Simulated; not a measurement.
Reactions of C4H9FO, SMILES `CCOC(C)F`.

Gas-phase electronic energies from the program, PBE0-D4/def2-TZVP geometries. CCSD(T)/CBS adds triple-zeta CCSD(T) − MP2 to the extrapolated MP2 energy (def2 sets, frozen cores). This one scheme is used for every species. DFT in def2-TZVPP. Triplets are unrestricted, without spin–orbit coupling. For Sc, Se outer-core shells are correlated without core-valence functions, which leaves a few kJ/mol of doubt a bond. Scalar relativity is left out up to krypton. Each species was taken in one conformer, which may not be the lowest.

| reaction | PBE-D4 (kJ/mol) | MP2/CBS(def2) (kJ/mol) | B2PLYP (kJ/mol) | CCSD(T)/CBS(def2) (kJ/mol) |
| --- | --- | --- | --- | --- |
| `CCOC(C)F` + H–F → `CCOC(F)F` + CH₄ | -1 | 19 | -1 | 13 |
| `CCOC(C)F` + `OC(F)F` → `CC(F)OC(F)F` + ethanol | 26 | 26 | 26 | 25 |
| `CCOC(C)F` + `OC1N[SiH2]1` → `CN1[SiH2]C1O` + `CCOCF` | 35 | 44 | 40 | 45 |
| `CCOC(C)F` + H₂ → diethyl ether + H–F | -38 | -54 | -42 | -49 |
| `CCOC(C)F` + H₂Se → `CC[SeH]` + `CC(O)F` | -26 | -34 | -24 | -26 |
| `CCOC(C)F` + `[OH][Sc]([Cl])[O][SiH3]` → `C[O][Sc]([Cl])[O][SiH3]` + `CCOCF` | 66 | 79 | 67 | 75 |
| `CCOC(C)F` → `CCOCF` + `[CH2]` (triplet) | 465 | 474 | 451 | 462 |
| `CCOC(C)F` + H₂O → `CC(F)OCO` + CH₄ | 9 | 23 | 9 | 18 |
| `CCOC(C)F` + `FBS` → `CCSBF` + `CC(O)F` | -27 | -32 | -21 | -25 |
| `CCOC(C)F` + `C[NH][AlH][SH]` → `C[N](C)[AlH][SH]` + `COC(C)F` | 37 | 42 | 41 | 42 |

Largest T1 diagnostic: 0.015, for `C[O][Sc]([Cl])[O][SiH3]`.

Wall-clock times of runs on species here (2 to 15 atoms): PBE-D4/def2-TZVPP single point (25 runs), 0.1 to 19 s each on 2 to 4 threads, plus one NVIDIA H100 GPU for 3 of the runs; PBE0-D4/def2-TZVP vibrational analysis (22 runs), 0.15 s to 5.6 min each on 2 to 4 threads, plus one NVIDIA H100 GPU for one of the runs. They ran on various AMD EPYC, Arm Neoverse and Intel Xeon processors (where recorded). Some hosts and some GPUs were shared, and the program was a development build.
